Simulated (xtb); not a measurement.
The xtb input:
```
$ xtb mol.xyz --gfn 1 --alpb acetonitrile --json

# file mol.xyz
2

C     -0.00000000    -0.00000000    -0.58034761
C      0.00000000     0.00000000     0.58034761
```

Problem. Estimate the HOMO-LUMO gap that GFN1-xTB with ALPB(acetonitrile) (xtb) returns for this input.

Solution. 2.79 eV

Problem. What is the computed total energy (GFN1-xTB with ALPB(acetonitrile))?

Solution. -3.9858 Eh
